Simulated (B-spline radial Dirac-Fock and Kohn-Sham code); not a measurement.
# X-ray lines that fill the M4 vacancy in Cm⁺

System: curium as Cm⁺ in the configuration [Rn] 5f7 7s2.

Calculated with a radial finite-basis atomic code, using a relativistic independent-particle model: LDA orbitals of the hole state, radiative multipoles to third order, Auger rates from the Coulomb interaction with a continuum orbital, Dirac-Fock energies.

```
 line  multipole  energy (eV)  rate (s⁻¹)  share (%)
M4-N2         E1       2718.1    1.44e+13       3.92
M4-N3         E1       3013.6    1.19e+12      0.324
M4-N6         E1       3738.7    3.29e+14       89.8
M4-O2         E1       3912.6    3.44e+12      0.939
M4-O3         E1       3985.0    2.87e+11     0.0783
M4-P2         E1       4196.6    6.12e+11      0.167
M4-O6         E1       4225.3    1.73e+13       4.73
```

The listed lines hold 100.0 % of the radiative rate. The radiative width is 0.241 eV in the length form and 0.243 eV in the velocity form; the two differ because the transition energies are not eigenvalue differences of the potential that gave the orbitals.
